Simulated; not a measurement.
One geometry of C$_{2}$H$_{4}$BFO$_{2}$, SMILES `OC1(O)CB1F`, several functionals.

```yaml
crystal:
  periodic: [false, false, false]
  atoms:
    - {symbol: O, position_ang: [-0.871092, -1.227511, 0.756157]}
    - {symbol: C, position_ang: [-0.341296, -0.365593, -0.189934]}
    - {symbol: O, position_ang: [0.007050, -0.936603, -1.403094]}
    - {symbol: C, position_ang: [0.633755, 0.743178, 0.354948]}
    - {symbol: B, position_ang: [-0.755821, 1.105878, -0.161925]}
    - {symbol: F, position_ang: [-1.631173, 2.044446, -0.391182]}
    - {symbol: H, position_ang: [-0.152400, -1.719262, 1.171565]}
    - {symbol: H, position_ang: [0.856227, -1.384639, -1.307873]}
    - {symbol: H, position_ang: [0.826186, 0.732982, 1.426006]}
    - {symbol: H, position_ang: [1.511663, 0.956025, -0.251767]}
basis:
  gaussian: {orbitals: def2-TZVPP}
hamiltonian: {xc: {name: r2SCAN0}, dispersion: d4}
output: {orbitals: {seedname: orbitals}}
```

```sh
$ dft run in.yaml --threads 4 --pin off --events-out ev --progress --plain
```

Shortened log:

```
Functional definition: r2SCAN0
  name "r2SCAN0"
  cite "Bursch, Neugebauer, Ehlert & Grimme, J. Chem. Phys. 156, 134105 (2022) doi:10.1063/5.0086040"
  cite "Furness, Kaplan, Ning, Perdew & Sun, J. Phys. Chem. Lett. 11, 8208 (2020) doi:10.1021/acs.jpclett.0c02405"
  cite "Furness, Kaplan, Ning, Perdew & Sun, J. Phys. Chem. Lett. 11, 9248 (2020) doi:10.1021/acs.jpclett.0c03077"
  parent r2scan
  parameter a = 0.25
  parameter k0 = 0.174
  parameter k1 = 0.065
  parameter a1 = 4.9479
  exchange = (1 - a)*r2scan_x(k0 = k0, k1 = k1, a1 = a1) + a*exact_x
  correlation = r2scan_c
1223 factors; their error is unknown
mean field evaluation 1: about -9615.9944 eV, gradient 6.6e1 eV
mean field evaluation 2: about -9614.6279 eV, gradient 7.2e1 eV
mean field evaluation 4: about -9623.9443 eV, gradient 2.8e0 eV
mean field evaluation 8: about -9623.9673 eV, gradient 1.4e-1 eV
mean field evaluation 16: about -9623.9768 eV, gradient 3.8e-4 eV
mean field -9623.97681488 eV, -353.6746245811 hartree, gradient 1.4e-5 eV, S^2 0.000000; 0 other end points of the search recorded, 0 dependent functions left out
reference -9623.97682437 eV, -353.6746249298 hartree; 23, 23 occupied and 219, 219 virtual orbitals, 1223 factors
Total energy: -9624.02701024 eV, -353.6764692264 hartree
```

Run time 3.4 s (4 threads of a server CPU on a shared host); peak host memory 0.54 GiB.

Changing it to `hamiltonian: {xc: {name: BHLYP}, dispersion: d4}` (abridged; 2.2 s):

```
Functional definition: BHLYP
mean field evaluation 16: about -9625.3381 eV, gradient 5.0e-4 eV
mean field -9625.33814222 eV, -353.7246524382 hartree, gradient 3.2e-5 eV, S^2 0.000000
Total energy: -9625.53436714 eV, -353.7318635710 hartree
```

The same input with `hamiltonian: {xc: {name: r2SCANh}, dispersion: d4}` (abridged; 3.6 s):

```
Functional definition: r2SCANh
mean field evaluation 16: about -9624.7174 eV, gradient 2.0e-4 eV
mean field -9624.71744434 eV, -353.7018422115 hartree, gradient 2.7e-5 eV, S^2 0.000000
Total energy: -9624.76310696 eV, -353.7035202819 hartree
```

The same input with `hamiltonian: {xc: {name: BLYP}, dispersion: d4}` (abridged; 1.6 s):

```
Functional definition: BLYP
mean field evaluation 16: about -9627.9508 eV, gradient 4.4e-4 eV
mean field -9627.95075976 eV, -353.8206643619 hartree, gradient 5.6e-5 eV, S^2 0.000000
Total energy: -9628.35233427 eV, -353.8354219529 hartree
```

With the line `hamiltonian: {xc: pbe, dispersion: d4}` and forces (abridged; 1.9 s):

```
Functional definition: PBE
mean field evaluation 16: about -9619.4308 eV, gradient 5.8e-4 eV
mean field -9619.43084242 eV, -353.5075631746 hartree, gradient 1.6e-5 eV, S^2 0.000000
Total energy: -9619.60814677 eV, -353.5140789891 hartree
Atom 0 force    -0.652774    -0.123233     0.202468 eV/Å
Atom 1 force    -0.024790     0.145418     0.007820 eV/Å
Atom 2 force    -0.320497    -0.013872    -0.615884 eV/Å
Atom 3 force     0.127178     0.149446     0.073807 eV/Å
Atom 4 force     0.187022    -0.206379     0.048921 eV/Å
Atom 5 force    -0.423951     0.469812    -0.109871 eV/Å
Atom 6 force     0.382121    -0.256226     0.244241 eV/Å
Atom 7 force     0.467158    -0.227787     0.035700 eV/Å
Atom 8 force     0.063047     0.009537     0.219724 eV/Å
Atom 9 force     0.195484     0.053283    -0.106926 eV/Å
Dipole moment:     0.604739    -0.128823     0.228490 e Å
```

The same input with `hamiltonian: {xc: {name: wB97X-V}}` (abridged; 5.5 s):

```
Functional definition: wB97X-V
mean field evaluation 16: about -9627.0028 eV, gradient 1.4e-4 eV
mean field -9627.00280084 eV, -353.7858275141 hartree, gradient 4.4e-5 eV, S^2 0.000000
Total energy: -9627.00279884 eV, -353.7858274407 hartree
```

Hardware used for the timed runs behind this: 4 threads of Arm Neoverse V1 (where recorded). Some machines were shared with other jobs. The program was a development build.
